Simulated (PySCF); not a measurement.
Hf(eta5-pyrrolyl)Cl3, C₄H₄Cl₃HfN (singlet state).
Cartesian coordinates in Å at the PBE0-D3(BJ)/def2-SVP level; atoms count from 1:
```
atom  x, y, z in Å
Hf1   -0.1143   -0.3121   -1.2844
N2    -0.7529   -1.0604    0.8672
C3    -1.2095    0.2244    0.8385
C4    -0.1409    1.1433    0.8719
C5     1.0348    0.3645    0.9479
C6     0.6069   -0.9785    0.9526
H7    -2.2772    0.4380    0.7682
H8    -0.2100    2.2289    0.8239
H9     2.0627    0.7226    0.9682
H10    1.2214   -1.8800    0.9870
Cl11   2.0858   -0.3234   -2.1140
Cl12  -1.1427    1.5363   -2.3066
Cl13  -1.1337   -2.1558   -2.2982
```

Computed with TDDFT B3LYP/def2-SVPD, vertical, gas phase, core orbitals frozen in the response, def2 core potentials past Kr in PySCF 2.14.0, density-fitted response routines. Spin–orbit coupling is left out.

| state | E (eV) | ν̃ (cm⁻¹) | f | \|μ\| (D) | main configurations (H = HOMO, L = LUMO) |
| --- | --- | --- | --- | --- | --- |
| S1 | 4.70 | 37930 | 0.0086 | 0.69 | H→L (96%) |
| S2 | 5.04 | 40620 | 0.014 | 0.86 | H-1→L (77%), H→L+1 (18%) |
| S3 | 5.12 | 41310 | 0.0084 | 0.66 | H→L+1 (70%), H-2→L (16%), H-1→L (11%) |
| S4 | 5.25 | 42320 | 0.012 | 0.77 | H-2→L (78%), H→L+1 (9%), H-1→L (8%) |
| S5 | 5.29 | 42700 | 0.0063 | 0.56 | H→L+2 (85%), H-3→L (11%) |
| S6 | 5.42 | 43710 | 0.0001 | 0.08 | H-1→L+1 (69%), H-3→L (27%) |
| S7 | 5.57 | 44900 | 0.044 | 1.44 | H-3→L (48%), H-1→L+1 (19%), H→L+2 (10%) |
| S8 | 5.67 | 45770 | 0.012 | 0.76 | H-2→L+1 (87%) |
| S9 | 5.70 | 45970 | 0.0054 | 0.50 | H-1→L+2 (78%), H-3→L+1 (18%) |
| S10 | 5.89 | 47520 | 0.012 | 0.72 | H-5→L (56%), H-3→L+1 (31%) |

Triplets, Tamm–Dancoff:

```
state  E (eV)  λ (nm)  main configurations (H = HOMO, L = LUMO)
   T1    4.19   295.7                                 H→L (94%)
   T2    4.72   262.6                  H-1→L (73%), H→L+1 (19%)
   T3    4.80   258.5                  H→L+1 (76%), H-1→L (16%)
   T4    4.83   256.9                               H-2→L (84%)
```

The lowest singlet comes at 264 nm (454 kJ/mol) in the ultraviolet; it is weak; its leading configuration is HOMO→LUMO (96%). The most intense listed level is S7 at 5.57 eV (223 nm, f = 0.044), 0.86 eV above S1. For S1 the Löwdin share of hafnium is at most 15% in HOMO and 48% in LUMO; for S7 the Löwdin share of hafnium is at most 4% in HOMO-3 and 48% in LUMO. Orbital energies (eV): HOMO-3 -8.84, HOMO-2 -8.73, HOMO-1 -8.49, HOMO -8.10, LUMO -2.45, LUMO+1 -2.00, LUMO+2 -1.72. The listed states span 1.19 eV, and the widest gap between neighbours is 0.33 eV (S1 to S2). Weighted by f, the mean energy of these states is 5.42 eV. The vertical ionisation energy (ΔSCF) is 9.93 eV, 4.03 eV above S10. Only the lowest 10 singlets were computed, as vertical energies without vibronic structure.

Timing: the TDDFT B3LYP/def2-SVPD run behind this (13 atoms in its input) needed 7.9 min of wall time on one thread of Intel Xeon Platinum 8259CL, with a peak memory of 1.4 GiB. The host was shared with other jobs, which can slow a run.
